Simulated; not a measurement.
Values are calculated unless marked as measured or tabulated.
Neutral hassium inside a hard spherical wall (all orbitals vanish at R), configuration held at [Rn] 5f14 6d6 7s2 and not refilled when levels cross. Code: a radial shooting solver on a logarithmic mesh with Libxc functionals. Model: scalar-relativistic Kohn-Sham, r2SCAN, spin-polarised, spherical densities, finite nucleus; open shells are filled with parallel spins first (spin-orbit coupling, left out, can overturn this in heavy ions); meta-GGA in the generalised Kohn-Sham scheme; Fermi nuclear charge, rms radius 5.97 fm (estimated from 0.836 A^(1/3) + 0.57 fm). Eigenvalues in eV for spin up, with the zero of energy where the potential of the charges vanishes at infinity; a dash marks a level that is unbound or too diffuse for the functional's potential to be trusted. A positive occupied level is held by the wall or, in an anion where self-interaction has pushed it up, behind a barrier. The pressure on the wall is -dE/dV.

[
 {"R (bohr)": "free", "E (hartree)": "-42530.6202", "kinetic (hartree)": "54628.518", "e(6p)": "-49.207", "e(5f)": "-43.724", "e(7s)": "-8.807", "e(6d)": "-6.409", "e(7p, empty)": "-", "e(7d, empty)": "-", "pressure (GPa)": "0"},
 {"R (bohr)": "20", "E (hartree)": "-42530.6202", "kinetic (hartree)": "54628.518", "e(6p)": "-49.207", "e(5f)": "-43.724", "e(7s)": "-8.807", "e(6d)": "-6.409", "e(7p, empty)": "-", "e(7d, empty)": "-", "pressure (GPa)": "< 0.0001"},
 {"R (bohr)": "7", "E (hartree)": "-42530.6128", "kinetic (hartree)": "54628.589", "e(6p)": "-48.884", "e(5f)": "-43.395", "e(7s)": "-8.554", "e(6d)": "-6.124", "e(7p, empty)": "0.009", "e(7d, empty)": "7.714", "pressure (GPa)": "0.487"},
 {"R (bohr)": "6", "E (hartree)": "-42530.5905", "kinetic (hartree)": "54628.764", "e(6p)": "-48.286", "e(5f)": "-42.772", "e(7s)": "-8.050", "e(6d)": "-5.598", "e(7p, empty)": "1.225", "e(7d, empty)": "11.425", "pressure (GPa)": "2.73"},
 {"R (bohr)": "5", "E (hartree)": "-42530.4963", "kinetic (hartree)": "54629.370", "e(6p)": "-46.671", "e(5f)": "-41.046", "e(7s)": "-6.506", "e(6d)": "-4.149", "e(7p, empty)": "4.370", "e(7d, empty)": "18.835", "pressure (GPa)": "16.9"},
 {"R (bohr)": "3.5", "E (hartree)": "-42529.4121", "kinetic (hartree)": "54634.686", "e(6p)": "-38.416", "e(5f)": "-31.675", "e(7s)": "5.042", "e(6d)": "4.432", "e(7p, empty)": "24.322", "e(7d, empty)": "53.513", "pressure (GPa)": "376"},
 {"R (bohr)": "3", "E (hartree)": "-42527.7885", "kinetic (hartree)": "54641.895", "e(6p)": "-31.536", "e(5f)": "-23.554", "e(7s)": "18.637", "e(6d)": "12.949", "e(7p, empty)": "45.676", "e(7d, empty)": "84.594", "pressure (GPa)": "1320"},
 {"R (bohr)": "2.5", "E (hartree)": "-42523.2492", "kinetic (hartree)": "54661.281", "e(6p)": "-18.157", "e(5f)": "-8.261", "e(7s)": "50.519", "e(6d)": "31.043", "e(7p, empty)": "91.757", "e(7d, empty)": "145.47", "pressure (GPa)": "5650"}
]

Cost: 8 timed runs behind this needed 0.31 to 0.35 s of wall time each (median 0.33 s), on one thread (processor not recorded).
